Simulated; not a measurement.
Ho3+, 64 electrons, occupied as [Kr] 4d10 4f10 5s1 5p6 5d1 (not the ground configuration). Calculated with a radial shooting solver on a logarithmic mesh with Libxc functionals: Dirac Kohn-Sham, LDA (Slater exchange, Perdew-Zunger correlation), spin-unpolarised, spherical densities, finite nucleus; open shells fill j = l - 1/2 first; Fermi nuclear charge, rms radius 5.2022 fm.

Unscreened Slater integrals over Kohn-Sham orbitals (eV). Large and small components are both included. Empty in this configuration: 5d5/2.

integral,value
"F0(5d3/2,5d3/2)",12.233
"F2(5d3/2,5d3/2)",6.4414
"F0(5d3/2,4f7/2)",15.503
"F2(5d3/2,4f7/2)",4.0181
"G3(5d3/2,4f7/2)",1.5684
"G5(5d3/2,4f7/2)",1.1927
"F0(5d3/2,4f5/2)",15.528
"F2(5d3/2,4f5/2)",3.9680
"G1(5d3/2,4f5/2)",1.8771
"G3(5d3/2,4f5/2)",1.5253
"F0(5d3/2,5p3/2)",13.901
"F2(5d3/2,5p3/2)",6.8969
"G1(5d3/2,5p3/2)",8.2865
"G3(5d3/2,5p3/2)",5.1206
"F0(5d3/2,5d5/2)",12.117
"F2(5d3/2,5d5/2)",6.3812
"G2(5d3/2,5d5/2)",6.3776
"G4(5d3/2,5d5/2)",4.2330
"F0(4f7/2,4f7/2)",32.479
"F2(4f7/2,4f7/2)",15.295
"F4(4f7/2,4f7/2)",9.5663
"F6(4f7/2,4f7/2)",6.8735
"F0(4f7/2,4f5/2)",32.703
"F2(4f7/2,4f5/2)",15.409
"F4(4f7/2,4f5/2)",9.6393
"G2(4f7/2,4f5/2)",15.369
"G4(4f7/2,4f5/2)",9.6155
"G6(4f7/2,4f5/2)",6.9097
"F0(4f7/2,5p3/2)",20.135
"F2(4f7/2,5p3/2)",6.8184
"G2(4f7/2,5p3/2)",3.4507
"G4(4f7/2,5p3/2)",2.6863
"F0(4f7/2,5d5/2)",15.238
"F2(4f7/2,5d5/2)",3.8717
"F4(4f7/2,5d5/2)",1.9041
"G1(4f7/2,5d5/2)",1.8259
"G3(4f7/2,5d5/2)",1.4854
"G5(4f7/2,5d5/2)",1.1324
"F0(4f5/2,4f5/2)",32.932
"F2(4f5/2,4f5/2)",15.527
"F4(4f5/2,4f5/2)",9.7152
"F0(4f5/2,5p3/2)",20.188
"F2(4f5/2,5p3/2)",6.7625
"G2(4f5/2,5p3/2)",3.3653
"G4(4f5/2,5p3/2)",2.6299
"F0(4f5/2,5d5/2)",15.262
"F2(4f5/2,5d5/2)",3.8226
"F4(4f5/2,5d5/2)",1.8684
"G1(4f5/2,5d5/2)",1.7583
"G3(4f5/2,5d5/2)",1.4421
"G5(4f5/2,5d5/2)",1.1020
"F0(5p3/2,5p3/2)",16.718
"F2(5p3/2,5p3/2)",9.0243
"F0(5p3/2,5d5/2)",13.718
"F2(5p3/2,5d5/2)",6.7389
"G1(5p3/2,5d5/2)",7.9916
"G3(5p3/2,5d5/2)",4.9413
"F0(5d5/2,5d5/2)",12.004
"F2(5d5/2,5d5/2)",6.3272
"F4(5d5/2,5d5/2)",4.2000

Time and hardware: the calculation behind this needed 0.22 s on one thread (processor not recorded).
